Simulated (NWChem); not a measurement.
|  | SMILES | formula | geometry optimised at |
|---|---|---|---|
| A | CC=C=CF | C4H5F | B3LYP/6-31G* (spherical d) |
| B | C#C[C@H](C)F | C4H5F | B3LYP/6-31G* (spherical d) |
| C | F/C=C/C=C | C4H5F | B3LYP/6-31G* (spherical d) |
| D | F[SiH2][Si@H](Cl)O | Si2H4OClF | PBE0/def2-SVP |

Q: Rank by dipole moment, lowest first, as NWChem gives it at BLYP/def2-TZVP. Flexible species stand in one conformer each, which need not be the lowest.

A: C (1.08 D), D (1.45 D), B (1.80 D), A (2.10 D)
